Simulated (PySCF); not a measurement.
# Correlation energy of At³⁺ (astatine, charge +3)

[Xe] 4f14 5d10 6s2 6p2, high-spin 3P determinant. Computed with PySCF 2.14 in aug-cc-pVDZ-PP with ECP60MDF (5s4p3d, 32 functions), with a scalar-relativistic core potential. Frozen: 5s2 5p6 5d10; 4 electrons correlated.

MP2 pair energies summed by pair of shells (mhartree):

```tsv
pair	energy	share (%)
6s-6p	-17.66	61.8
6s-6s	-8.09	28.3
6p-6p	-2.84	9.9
```

Total MP2 correlation energy: -28.58 mhartree.

Same-spin part -4.88 and opposite-spin part -23.70 mhartree; SCS-MP2 scales them by 1/3 and 6/5 to -30.07 mhartree.

Spin-orbit coupling is strong in this species, so the high-spin LS determinant is a model state.
